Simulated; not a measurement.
A geometry optimisation was started from the structure below. W(O)3 (intended: bonds W1–O2, W1–O3, W1–O4), every atom displaced at random, sigma 0.10 A.

```xyz
4

W      0.0128    -0.0426    -0.0744
O      1.6061    -0.2790    -0.6028
O     -0.6660    -0.9986     1.4864
O     -0.9529     1.3202    -0.8092
```
Charge 0, spin multiplicity 3.

The numbers are results of B3LYP (VWN5)/def2-TZVP with def2 ECPs, unrestricted as run, not measurements.

After 8 energy evaluations the energy has fallen by 7.19 kcal/mol and the intended bonds are there. The end point (Cs): minimum.

Final geometry:
Distances (Å): W1–O2 1.721, W1–O3 1.897, W1–O4 1.721; angles (°): O2–W1–O3 116.5, O2–W1–O4 113.6, O3–W1–O4 116.5.

At the end point <S²> = 2.01. Spin–orbit coupling is left out, which matters for heavy atoms. The multiplicity was held at 3; other spin states were not compared, and one may lie lower. Bonds are judged by distance (1.2 times the sum of covalent radii, 1.32 for bridging hydrogen, 1.5 where pieces are held stiffly; atoms across a flat four-ring of two O, N, S or halogen bridges, and doubly bridged s-block atoms, are not joined).
